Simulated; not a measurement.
# Telling isomers of CH6OSSi apart by their spectra

These gas-phase data were calculated for one isomer of CH6OSSi at B3LYP-D3(BJ)/def2-SVP (harmonic, unscaled wavenumbers; equilibrium rotational constants with average atomic masses):

```
rotational constants            : 7.523, 2.777, 2.335 GHz
all wavenumbers above 1500 cm⁻¹ : 3858, 3161, 3151, 3048, 2257, 2226
```

Candidates:

(1) `C[Si@H](O)S`, a singlet
(2) `CS[SiH2]O`, a singlet

Q: Which structure fits?

A: Candidate (2). No mode falls between 2500 and 2800 cm⁻¹, where the S–H stretch of (1) would stand.

The same quantities for all candidates:

|  | rotational constants (GHz) | wavenumbers above 1500 cm⁻¹ | E above the lowest, B3LYP-D3(BJ)/def2-SVP (kcal/mol) |
| --- | --- | --- | --- |
| (1) | 6, 3.059, 2.284 | 3865, 3137, 3126, 3035, 2664, 2221 | 0.0 |
| (2) | 7.523, 2.777, 2.335 | 3858, 3161, 3151, 3048, 2257, 2226 | 14.8 |

Harmonic stretches to hydrogen usually lie a few per cent above observed fundamentals. Each candidate is one conformer. Programs: an electronic-structure code.

Time and hardware: 4 timed runs behind this (inputs of 10 atoms) took 13 to 59 s of wall time each, on 2 threads of Intel Xeon 6975P-C (Granite Rapids). The hosts were shared, so the times are rough. The program was a development build.
